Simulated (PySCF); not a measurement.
Match each property card to its molecule.

Structures:
1. `[SiH3][NH][GeH3]`
2. `[O+]#[C-]->[W-]([SH])(<-[C-]#[O+])(<-[C-]#[O+])(<-[C-]#[O+])<-[C-]#[O+]`
3. `CC[BH2-][NH3+]`
4. `[H]B([H])([H])<-[AsH3]`
5. `CC(C)(C)[CH2][Zr]([F])([F])[F]`
6. `C#[C][Al]` [singlet]

Card P (geometry PBE0-D3(BJ)/def2-TZVP):
- Rotational constant B (linear): 4.944 GHz
- 13C chemical shifts (computed TMS as zero) by class (GIAO B97-2/pcSseg-2): 116.7 (1 C), 73.1 (1 C) ppm
- HOMO energy (B97-2/pcSseg-2): -6.15 eV
- Point group: C∞v

Card Q (geometry PBE0-D3(BJ)/def2-SVP):
- Rotational constants A, B, C: 1.726, 0.628, 0.619 GHz
- Static isotropic polarisability (wB97X-D/def2-SVPD): 98.5 au
- HOMO energy (wB97X-D/def2-SVPD): -9.58 eV
- 13C chemical shifts (computed TMS as zero) by class (GIAO B3LYP/pcSseg-1 (def2-TZVP on Zr)): 80.5 (1 C), 35.8 (1 C), 35.5 (3 C) ppm
- Lowest singlet excitation (TDDFT wB97X-D/def2-SVPD): 4.86 eV (255 nm, f = 0.003)

Card R (geometry PBE0-D3(BJ)/def2-SVP):
- Rotational constants A, B, C: 11.999, 4.462, 3.759 GHz
- Static isotropic polarisability (PBE0/def2-SVPD): 55.7 au
- Vertical ionisation energy (ΔSCF PBE0/def2-SVPD): 9.50 eV
- HOMO energy (PBE0/def2-SVPD): -7.38 eV
- Strongest line among the 10 lowest singlet transitions (TDDFT PBE0/def2-SVPD): S9 at 7.87 eV (157 nm, f = 0.061)
- Dipole moment (PBE0/def2-SVPD): 4.85 D
- 13C chemical shifts (computed TMS as zero) by class (GIAO PBE/pcSseg-2): 16.8 (1 C), 14.4 (1 C) ppm

Card S (geometry PBE0-D3(BJ)/def2-SVP):
- Rotational constants A, B, C: 23.121, 1.997, 1.923 GHz
- Static isotropic polarisability (PBE0/def2-SVPD): 67.9 au
- HOMO energy (PBE0/def2-SVPD): -7.26 eV
- Core binding energies (ΔSCF SCAN, pcX-2 on the ionised atom, pcseg-1 elsewhere, spin-free X2C, 2p3/2 from a spin–orbit splitting computed afterwards within the 2p shell): Si2p3/2 106.9, N1s 404.1, Si1s 1846.8 eV
- Dipole moment (PBE0/def2-SVPD): 0.96 D
- Lowest singlet excitation (TDDFT PBE0/def2-SVPD): 5.75 eV (216 nm, f = 0.004)

Card T (geometry PBE0-D3(BJ)/def2-SVP):
* Rotational constants A, B, C: 0.592, 0.584, 0.580 GHz
* Static isotropic polarisability (PBE0/def2-SVPD): 167.1 au
* HOMO energy (PBE0/def2-SVPD): -1.84 eV
* Lowest singlet excitation (TDDFT PBE0/def2-SVPD): 2.53 eV (489 nm, f = 0.002)
* Lowest triplet excitation (Tamm–Dancoff) (TDA PBE0/def2-SVPD): 2.24 eV
* Strongest line among the 10 lowest singlet transitions (TDDFT PBE0/def2-SVPD): S5 at 3.36 eV (369 nm, f = 0.006)
* 13C chemical shifts (computed TMS as zero) by class (GIAO B3LYP/pcSseg-1 (def2-TZVP on W)): 225.3 (1 C), 221.1 (4 C) ppm

Card U (geometry PBE0-D3(BJ)/def2-SVP):
- Rotational constants A, B, C: 52.774, 8.336, 8.336 GHz
- Static isotropic polarisability (wB97X-D/def2-SVPD): 52.8 au
- Largest of the computed one-bond spin–spin couplings (means over like bonds) (B3LYP/pcJ-1 (pcSseg-1 on As)): 11B–1H +125.9 (×3) Hz
- HOMO energy (wB97X-D/def2-SVPD): -10.51 eV
- Lowest triplet excitation (Tamm–Dancoff) (TDA wB97X-D/def2-SVPD): 7.27 eV

Species are written as SMILES; each is one conformer at its optimised geometry, gas phase (atoms past krypton carry core potentials, spin–orbit coupling is left out); the electronic structure was computed with PySCF and density fitting. NMR classes are plain means over equivalent atoms (diastereotopic ones count apart unless rotation or inversion swaps them), as if these changed places fast.

Problem. Which card belongs to which structure?

Solution. P = 6, Q = 5, R = 3, S = 1, T = 2, U = 4. What ties each card to its structure:
- 1 (card S), GeH7NSi, monoisotopic mass 123.0 u, 3 heavy atoms: core lines of N and Si; an asymmetric top with C = 1.923 GHz; polarisability 67.9 au for 60 electrons; dipole 0.96 D.
- 2 (card T), [C5HO5SW]-, monoisotopic mass 356.9 u, 12 heavy atoms: 5 C in 2 classes; a HOMO at -1.84 eV for the only species of charge -1; the least shielded carbon (225.3 ppm) is a carbon bonded to O and W; a nearly spherical top with C = 0.580 GHz, the lowest such constant on the cards; polarisability 167.1 au for 162 electrons. NMR values of atoms bound to W lack the spin–orbit term that these neighbours bring.
- 3 (card R), C2H10BN, monoisotopic mass 59.1 u, 4 heavy atoms: 2 C in 2 classes; the least shielded carbon (16.8 ppm) is an sp3 carbon bound to boron; an asymmetric top with C = 3.759 GHz; polarisability 55.7 au for 34 electrons; dipole 4.85 D.
- 4 (card U), AsBH6, monoisotopic mass 92.0 u, 2 heavy atoms: a prolate symmetric top with C = 8.336 GHz, the highest such constant on the cards; polarisability 52.8 au for 44 electrons.
- 5 (card Q), C5H11F3Zr, monoisotopic mass 218.0 u, 9 heavy atoms: 5 C in 3 classes; the least shielded carbon (80.5 ppm) is a carbon bonded to C, Zr and 2 H; a nearly prolate symmetric top with C = 0.619 GHz; polarisability 98.5 au for 108 electrons. NMR values of atoms bound to Zr lack the spin–orbit term that these neighbours bring.
- 6 (card P), C2HAl, monoisotopic mass 52.0 u, 3 heavy atoms: 2 C in 2 classes; point group C∞v; the least shielded carbon (116.7 ppm) is an alkyne carbon; a linear rotor with B = 4.944 GHz.

Run times: 17 timed runs behind this (inputs of 4 to 20 atoms) needed 3.1 s to 7 min of wall time each (median 40 s), on one thread of various Arm Neoverse and Intel Xeon processors (where recorded). Among them: B97-2/pcSseg-2 NMR shielding (4 atoms), 3.1 s; PBE0-D3(BJ)/def2-TZVP geometry optimisation (4 atoms), 8.3 s; PBE/pcSseg-2 NMR shielding (14 atoms), 44 s; PBE0-D3(BJ)/def2-SVP geometry optimisation (5 runs, 8 to 20 atoms), 8.1 s to 7 min each; TDDFT PBE0/def2-SVPD (3 runs, 10 to 14 atoms), 20 s to 3.3 min each; B3LYP/pcSseg-1 W:def2-TZVP NMR shielding (13 atoms), 1.7 min. Each time covers all that its run computed. Some hosts were shared with other jobs, which can slow a run.
